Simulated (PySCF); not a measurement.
Estimate the missing entries of this data sheet.

C₆H₁₁N.
InChI=1S/C6H11N/c1-5-3-4-6(5,2)7/h1,3-4,7H2,2H3/t6-/m1/s1

Conformer (atom-mapped SMILES and torsion angles): `[CH2:1]=[C:2]1[CH2:3][CH2:4][C@@:5]1([CH3:6])[NH2:7]`: H–N7–C5–C4 176°, H–N7–C5–C4 57°.

```csv
property,level,value
point group of the GFN2-xTB geometry,GFN2-xTB,C1
"rotational constants A, B, C of the GFN2-xTB geometry",GFN2-xTB,"3.305, 2.631, 2.141 GHz"
dipole moment,PBE0/def2-SVPD,0.79 D
HOMO energy,PBE0/def2-SVPD,-6.69 eV
LUMO energy,PBE0/def2-SVPD,?
lowest singlet excitation,TDDFT PBE0/def2-SVPD,?
strongest line among the 6 lowest singlet transitions,TDDFT PBE0/def2-SVPD,?
lowest triplet excitation (Tamm–Dancoff),TDA PBE0/def2-SVPD,4.20 eV
static isotropic polarisability,PBE0/def2-SVPD,78.9 au
electronic spatial extent ⟨r²⟩ about the centre of nuclear charge,PBE0/def2-SVPD,?
13C chemical shifts (computed TMS as zero) by class,GIAO PBE0/pcSseg-1,"172.8 (1 C), 110.1 (1 C), 59.7 (1 C), 34.4 (1 C), 29.1 (1 C), 24.4 (1 C) ppm"
1H chemical shifts (computed TMS as zero) by class,GIAO PBE0/pcSseg-1,"5.28 (1 H), 5.18 (1 H), 2.57 (1 H), 2.55 (1 H), 2.01 (1 H), 1.88 (1 H), 1.19 (3 H), 1.05 (2 H) ppm"
"isotropic shieldings of nuclei other than C and H, by class",GIAO PBE0/pcSseg-1,?
```

The electronic properties come from PySCF, for the isolated species, density fitting. NMR classes are plain means over equivalent atoms (diastereotopic ones count apart unless rotation or inversion swaps them), as if these changed places fast; in this geometry the members of some classes differ.

(1) Give the strongest line among the 6 lowest singlet transitions.

(2) Give the LUMO energy.

(3) What are the isotropic shieldings of nuclei other than C and H, by class?

(4) Give the lowest singlet excitation.

(5) The electronic spatial extent ⟨r²⟩ about the centre of nuclear charge?

Answers

(1) S4 at 6.92 eV (179 nm, f = 0.167).

(2) 0.15 eV.

(3) 196 (1 N) ppm.

(4) 5.63 eV (220 nm, f = 0.028).

(5) 738 bohr².

The dipole equals about 2.6 × 10⁻³⁰ C·m (1 D = 3.33564 × 10⁻³⁰ C·m). The vertical singlet–triplet gap S1 − T1 is 1.43 eV (TDDFT singlet less Tamm–Dancoff triplet; S1: HOMO→LUMO, weight 0.88; T1: HOMO−1→LUMO, weight 0.51, beside HOMO→LUMO, weight 0.42). No computed singlet falls in the visible range (750 to 380 nm, 1.65 to 3.26 eV); S1 lies 2.37 eV above its blue end.

For the NMR shielding job (PBE0/pcSseg-1), on one thread of an Arm Neoverse N1, shared host, this took 39 s of wall time.

One conformer stands for the species.
